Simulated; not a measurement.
Results of a calculation; reference values are marked as such.
Bh+, configuration [Hg] 5f14 6p5 6d4 7s2 7d1 (not the ground configuration). Code: a radial shooting solver on a logarithmic mesh with Libxc functionals. Model: scalar-relativistic Kohn-Sham, PBE, spin-polarised, spherical densities, finite nucleus; open shells are filled with parallel spins first (spin-orbit coupling, left out, can overturn this in heavy ions); Fermi nuclear charge, rms radius 5.97 fm (estimated from 0.836 A^(1/3) + 0.57 fm).

Normalised radial functions P(r) = r R(r), r in bohr:

```
   r/bohr * 7d up (the largest magnitude, 0.456, reaches the edge; | marks zero)
0.0006567                             *
 0.000919                             *
 0.001296                             *
 0.001814                             *
 0.002538                             *
 0.003552                             *
  0.00501                             *
 0.007011                             *
 0.009811                             *
  0.01373                             *
  0.01921                             |*
   0.0271                             |*
  0.03792                             | *
  0.05306                             |  *
  0.07425                             |  *
   0.1047                             | *
   0.1466                           * |
   0.2051                         *   |
    0.287                           * |
   0.4016                             |   *
   0.5665                             |     *
   0.7927                            *|
    1.109                   *         |
    1.552                  *          |
     2.19                           * |
    3.064                             |           *
    4.288                             |                       *
        6                             |                          *
    8.396                             |                *
    11.84                             |     *
    16.57                             |*
```

7d up: eigenvalue -4.171 eV, 4 radial nodes at r = 0.126, 0.323, 0.771, 2.33 bohr, <r> = 6.12 bohr, 90 % of the charge inside 8.84 bohr.

Run time: the calculation behind this took 0.43 s on one thread (processor not recorded).
